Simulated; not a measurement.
Al(H)(Me)(Et) (C3H9Al), SMILES [CH3][AlH][CH2]C.

The structure is a stationary point at r2SCAN-D4/def2-SVP. The structure was generated by enumeration; whether it is a known compound was not checked. The values are those of a single conformer.

Two levels are set side by side: PBE/def2-SVPD and CAM-B3LYP/def2-SVPD. Energy differences of separate SCF runs at the same geometry; the states with an electron removed or added have multiplicity 2 and 2. Differences are taken from unrounded values.

```json
[
 {"quantity": "vertical ionisation energy (eV)", "PBE": "9.07"},
 {"quantity": "vertical singlet–triplet gap (eV)", "PBE": "4.42"}
]
```

### Question
These are the PBE values. What does CAM-B3LYP give? (The exact figures need the calculation; the answer reports its results.)

### Answer

```csv
quantity,CAM-B3LYP,PBE minus CAM-B3LYP
vertical ionisation energy (eV),9.54,-0.46
vertical singlet–triplet gap (eV),5.04,-0.62
```
